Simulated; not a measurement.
Coulomb parameter of the 5f shell of the nobelium ion No+ in the model configuration [Rn] 5f12.5 6d1.5 7s1, as a second difference U = [E(n + 0.25) + E(n - 0.25) - 2 E(n)] / (0.25)^2 with all orbitals relaxed. "Bare": the charge of the atom changes with n. "Screened": the 6d shell takes up the change at fixed total charge, which measures U(5f,5f) + U(6d,6d) - 2 U(5f,6d). Method: scalar-relativistic Kohn-Sham, r2SCAN, spin-unpolarised, spherical densities, finite nucleus; meta-GGA in the generalised Kohn-Sham scheme; Fermi nuclear charge, rms radius 5.9 fm (estimated from 0.836 A^(1/3) + 0.57 fm); computed with a radial shooting solver on a logarithmic mesh with Libxc functionals.

case,configuration,E - E(n) (eV)
start,[Rn] 5f12.5 6d1.5 7s1,0.000
bare +0.25,[Rn] 5f12.75 6d1.5 7s1,-4.763
bare -0.25,[Rn] 5f12.25 6d1.5 7s1,5.626
screened +0.25,[Rn] 5f12.75 6d1.25 7s1,-3.083
screened -0.25,[Rn] 5f12.25 6d1.75 7s1,3.315

U(bare) = 13.815 eV, U(screened by 6d) = 3.704 eV, against the Slater integral F0(5f,5f) = 24.830 eV with frozen orbitals.

Time and hardware: 5 timed runs behind this took 0.19 to 0.2 s of wall time each (median 0.2 s), on one thread (processor not recorded).
